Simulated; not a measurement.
Ideal-gas functions of `[NH2][Zn][AlH][F]` at 298.15 K and 1 bar, from a frequency run at PBE0-D4/def2-TZVP.

Molar mass 128.4 g/mol, point group C1 (symmetry number 1), electronic degeneracy 1, moments of inertia 26.223, 361.027, 387.126 u Å². Harmonic wavenumbers (cm⁻¹, unscaled): 80, 92, 94, 159, 168, 300, 425, 625, 651, 672, 815, 1550, 1905, 3593, 3691.

Use S(trans) = R[1.5 ln M + 2.5 ln T − 1.1517]; rotational temperatures θ = 24.2544 K / I; S(rot) = R[ln(√π/σ · √(T³/θAθBθC)) + 1.5]; for each mode x = 1.438777 ν̃/T, S = R[x/(eˣ − 1) − ln(1 − e⁻ˣ)] and H = RT x/(eˣ − 1); 1 cm⁻¹ = 0.0119627 kJ/mol; R = 8.31446 J/(mol·K).

By hand: the entropy, in J/(mol·K).

Translation 169.4. Rotation: θ = 0.9249, 0.0672, 0.0627 K, giving 111.4. Vibration, mode by mode: 16.28, 15.13, 14.96, 10.72, 10.28, 5.93, 3.66, 1.71, 1.55, 1.43, 0.82, 0.04, 0.01, 0.00, 0.00, in all 82.5. Electronic 0.0. Sum 363.3 J/(mol·K).

By hand: H − E and G − E in kJ/mol, counted from the electronic energy.

Zero-point energy ½ × 14820 × 0.0119627 = 88.6; thermal vibration 12.3; translation, rotation and pV give 4 RT = 9.9. H − E = 110.8 kJ/mol, and G − E = 110.8 − 298.15 × 363.3/1000 = 2.5 kJ/mol.

Vibration gives 23 % of the entropy, 46.4 J/(mol·K) of it from the modes under 150 cm⁻¹: soft modes count most, and the harmonic formula is weakest for them. The sum counts one conformer and one mirror image; others add a mixing term.

Wall-clock times of runs on this molecule (7 atoms): PBE0-D4/def2-TZVP relaxation, 1.7 min; PBE0-D4/def2-TZVP vibrational analysis, 2.5 min. They ran on 2 threads of Arm Neoverse V1. The hosts were shared, so the times are rough. The program was a development build.
